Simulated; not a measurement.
Stepwise reaction of `C[N](C)[Ga]([OH])[N](C)C` with hydrogen fluoride, as a gas-phase model of exchange steps in deposition or etching. ΔE in kJ/mol.

Program: an electronic-structure code. Geometries: PBE0-D4/def2-TZVP. ΔE: electronic, gas phase. CBS: MP2 limit from def2 TZ/QZ plus the TZ coupled-cluster correction, frozen cores. This one scheme is used for every species. Functionals use def2-TZVPP. B3LYP here is the variant with VWN-RPA as its local correlation; programs differ in this. For Ga outer-core shells are correlated without core-valence functions, which leaves a few kJ/mol of doubt a bond. Scalar relativity is left out up to krypton. One conformer a species, not always the lowest.

```
step                                                           reaction  PBE-D4  B3LYP-D4  ωB97M-V  CCSD(T)/CBS
   1  `C[N](C)[Ga]([OH])[N](C)C` + H–F → `C[N](C)[Ga]([OH])[F]` + `CNC`   -63.2     -65.9    -68.6        -54.8
```

(1) Give the row of step 2, `C[N](C)[Ga]([OH])[F]` + H–F → `[OH][Ga]([F])[F]` + `CNC`. (An estimate is asked.)

(2) By hand: ΔE of the 2 steps together at CCSD(T)/CBS.

Results:

(1) The calculation gave: 
```json
{"step": "2", "reaction": "`C[N](C)[Ga]([OH])[F]` + H–F → `[OH][Ga]([F])[F]` + `CNC`", "PBE-D4": "-31.4", "B3LYP-D4": "-32.6", "ωB97M-V": "-35.9", "CCSD(T)/CBS": "-21.6"}
```

(2) (-54.8) + (-21.6) = -76.4 kJ/mol, or -38.2 kJ/mol a step.

In ΔE each step is higher than the one before. All are downhill at CCSD(T)/CBS. PBE-D4 differs from CCSD(T)/CBS by -9.8 to -8.4 kJ/mol a step. Only this route is followed, and other bonds may react first. Isolated molecules leave out the surface, adducts and barriers. Largest T1 diagnostic: 0.015.

Wall-clock times of runs on species here (2 to 21 atoms): PBE0-D4/def2-TZVPP single point (5 runs), 0.15 to 7.5 s each on 2 to 4 threads, plus one NVIDIA H100 GPU for 2 of the runs; PBE0-D4/def2-TZVP vibrational analysis (3 runs), 1.2 to 67 s each on 2 to 4 threads. They ran on AMD EPYC 7R13 or Arm Neoverse V1 (where recorded). Some hosts and some GPUs were shared, so the times are rough. The program was a development build.
